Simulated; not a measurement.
Values are calculated unless marked as measured or tabulated.
The mercury ion Hg+, 79 electrons, occupied as [Xe] 4f14 5d10 6s1 (the NIST ground configuration).

Level of theory: scalar-relativistic Kohn-Sham, PBE, spin-unpolarised, spherical densities, point nucleus (a radial shooting solver on a logarithmic mesh with Libxc functionals).

Energy parts (eV):
| part | energy |
|---|---|
| total | -533950.50 |
| kinetic | 599582.32 |
| electron-nucleus | -1329697.21 |
| Hartree | 206234.67 |
| exchange-correlation | -10070.29 |

Orbitals (lengths in bohr, moments of r in powers of bohr; <r^-3> diverges for s and p1/2; r(max) is where P^2 peaks):
| orbital | occ. | eigenvalue (eV) | <1/r> | r(max) | <r^-3> |
|---|---|---|---|---|---|
| 1s | 2 | -83197.29 | 97.67 | 0.01022 | - |
| 2s | 2 | -14752.36 | 22.91 | 0.05913 | - |
| 2p | 6 | -12720.04 | 20.28 | 0.04906 | 26790 |
| 3s | 2 | -3507.664 | 8.490 | 0.1667 | - |
| 3p | 6 | -2920.624 | 7.721 | 0.1664 | 6158 |
| 3d | 10 | -2303.742 | 7.259 | 0.1355 | 759.0 |
| 4s | 2 | -778.2993 | 3.644 | 0.3756 | - |
| 4p | 6 | -585.8843 | 3.284 | 0.3958 | 1492 |
| 4d | 10 | -357.7848 | 2.947 | 0.4028 | 161.5 |
| 4f | 14 | -104.9293 | 2.534 | 0.3666 | 31.71 |
| 5s | 2 | -127.2577 | 1.505 | 0.8275 | - |
| 5p | 6 | -75.6244 | 1.278 | 0.9284 | 259.2 |
| 5d | 10 | -18.8423 | 0.8963 | 1.162 | 15.72 |
| 6s | 1 | -14.7129 | 0.5052 | 2.139 | - |

The highest occupied level is 6s at -14.713 eV. The density falls to 0.001 e/bohr^3 at r = 3.90 bohr. For comparison, the ionisation energy in NIST's Atomic Spectra Database is 18.757 eV (measured). In exact Kohn-Sham theory the highest level is minus the ionisation energy, but local and semilocal functionals leave it too shallow, through self-interaction and a potential that decays too fast; potentials with the right tail come closer. Summed over all electrons, <r^2> = 50.38 bohr^2, which gives a Langevin (diamagnetic) susceptibility term of -39.9 x 10^-6 cm^3/mol.

Beside tabulated values, note that spin-unpolarised runs miss the spin-polarisation part of the exchange energy of open shells.

Timing: the calculation behind this took 0.23 s of wall time on one thread (processor not recorded).
